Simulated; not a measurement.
Cf4+, configuration [Rn] 5f7.5 7p0.5 (fractional occupations, a model configuration). Method: scalar-relativistic Kohn-Sham, r2SCAN, spin-polarised, spherical densities, finite nucleus; open shells are filled with parallel spins first (spin-orbit coupling, left out, can overturn this in heavy ions); meta-GGA in the generalised Kohn-Sham scheme; Fermi nuclear charge, rms radius 5.84 fm (estimated from 0.836 A^(1/3) + 0.57 fm); computed with a radial shooting solver on a logarithmic mesh with Libxc functionals.

Local quantities along the radius. ELF = 1/(1 + alpha^2) is the electron localisation function; alpha = (tau - tau_W)/tau_unif compares the Pauli kinetic energy density with that of the uniform gas (summed over spins); -r V(r) is the screened charge that the Kohn-Sham potential of spin up presents (atomic units); r v_xc is r times the local exchange-correlation potential of spin up (hartree bohr, multiplicative part alone). tau is taken from the large components.

r (bohr),ELF,alpha,-r V(r),r v_xc
0.0006014,1.000,0.01590,97.64,-0.1544
0.0007001,1.000,0.01690,97.57,-0.1652
0.0008215,1.000,0.01817,97.48,-0.1785
0.0009641,1.000,0.01970,97.38,-0.1939
0.001122,1.000,0.02146,97.26,-0.2104
0.001317,0.999,0.02375,97.12,-0.2300
0.001546,0.999,0.02661,96.95,-0.2520
0.001799,0.999,0.03005,96.77,-0.2750
0.002112,0.999,0.03469,96.54,-0.3016
0.002478,0.998,0.04081,96.28,-0.3307
0.002908,0.998,0.04904,95.98,-0.3620
0.003385,0.996,0.05972,95.64,-0.3937
0.003973,0.994,0.07546,95.24,-0.4291
0.004662,0.990,0.09829,94.78,-0.4665
0.005427,0.983,0.1303,94.27,-0.5039
0.006369,0.968,0.1815,93.66,-0.5455
0.007474,0.936,0.2619,92.97,-0.5886
0.008701,0.873,0.3811,92.22,-0.6233
0.01021,0.752,0.5736,91.29,-0.6281
0.01198,0.582,0.8478,90.18,-0.5813
0.01395,0.431,1.150,89.02,-0.5550
0.01637,0.344,1.381,87.72,-0.6068
0.01921,0.350,1.364,86.28,-0.6949
0.02236,0.435,1.139,84.69,-0.7342
0.02624,0.576,0.8580,82.91,-0.8734
0.0308,0.695,0.6626,80.89,-0.9773
0.03585,0.746,0.5843,78.73,-1.043
0.04207,0.722,0.6204,76.23,-1.082
0.04937,0.606,0.8058,73.47,-1.074
0.05748,0.443,1.120,70.58,-1.025
0.06745,0.350,1.364,67.31,-0.9837
0.07916,0.413,1.192,63.98,-1.145
0.09289,0.580,0.8507,60.47,-1.379
0.1081,0.691,0.6689,56.88,-1.513
0.1269,0.677,0.6902,52.85,-1.522
0.1489,0.506,0.9890,48.62,-1.390
0.1734,0.330,1.426,44.50,-1.254
0.2035,0.370,1.304,40.36,-1.419
0.2388,0.587,0.8380,36.32,-1.726
0.2779,0.708,0.6420,32.48,-1.874
0.3262,0.678,0.6899,28.51,-1.775
0.3828,0.484,1.034,24.76,-1.517
0.4456,0.306,1.508,21.60,-1.405
0.5229,0.383,1.269,18.58,-1.429
0.6137,0.598,0.8196,16.02,-1.716
0.7144,0.640,0.7501,13.67,-1.770
0.8383,0.546,0.9117,11.43,-1.679
0.9838,0.450,1.106,9.603,-1.597
1.145,0.460,1.083,8.235,-1.544
1.344,0.548,0.9087,7.136,-1.492
1.577,0.594,0.8263,6.294,-1.366
1.836,0.528,0.9458,5.610,-1.098
2.155,0.295,1.545,5.138,-0.8650
2.529,0.070,3.645,4.779,-0.6293
2.967,0.032,5.527,4.659,-0.5775
3.454,0.081,3.376,4.662,-0.6204
4.054,0.171,2.204,4.564,-0.5479
4.757,0.125,2.643,4.279,-0.2744
5.538,0.043,4.725,4.211,-0.2097
6.499,0.007,12.27,4.149,-0.1488
7.627,0.000,45.23,4.072,-0.07214

On this mesh the ELF has minima near r = 0.016, 0.067, 0.17, 0.45, 0.98, 3.0 bohr, which separate the shells, and maxima near 0.036 (0.75), 0.11 (0.69), 0.28 (0.71), 0.71 (0.64), 1.6 (0.59), 4.1 (0.17).

Self-consistent cycle (total energy in hartree, residual of the potential): 1: -32872.98533, 3e+01; 2: -32905.12558, 1e+01; 3: -32913.37294, 2e+00; 4: -32913.44708, 1e+00; 5: -32913.56143, 2e-01; 6: -32913.61107, 5e-02; 7: -32913.61323, 7e-04; 8: -32913.61329, 7e-04; 9: -32913.61331, 6e-05; 10: -32913.61331, 3e-05; 11: -32913.61331, 2e-06.

The run behind this took 0.3 s of wall time on one thread (processor not recorded).
